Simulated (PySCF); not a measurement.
Finite-field polarisability of Sn⁺ (tin, charge +1)

[Kr] 4d10 5s2 5p1, 2P determinant. Calculation: PySCF 2.14, in aug-cc-pVQZ-PP with ECP28MDF (7s7p5d3f2g, 92 functions); a scalar-relativistic core potential. Frozen: 4s2 4p6 4d10. Energy changes in a uniform field (μhartree):

```json
{"axis": "x", "F (au)": "0.0027", "HF": "-100.199", "MP2": "-98.889", "CCSD": "-98.119", "CCSD(T)": "-98.152"}
{"axis": "x", "F (au)": "0.0054", "HF": "-400.904", "MP2": "-395.669", "CCSD": "-392.583", "CCSD(T)": "-392.717"}
{"axis": "y", "F (au)": "0.0025", "HF": "-99.275", "MP2": "-97.998", "CCSD": "-97.762", "CCSD(T)": "-97.807"}
{"axis": "y", "F (au)": "0.005", "HF": "-397.474", "MP2": "-392.361", "CCSD": "-391.408", "CCSD(T)": "-391.590"}
```

By symmetry the remaining axis equals x.

(1) Derive α along x at CCSD(T) from the two fields.

(2) And the mean polarisability at each level?

## Answers

(1) With ΔE = −αF²/2 − γF⁴/24, α = −(16 ΔE(F) − ΔE(2F))/(6F²) = 26.93 bohr³.

(2) The components xx, yy, zz at CCSD(T) are 26.93, 31.29, 26.93, the third axis being equal by symmetry to one of the two computed. Means: HF 28.91, MP2 28.53, CCSD 28.37, CCSD(T) 28.38 bohr³.
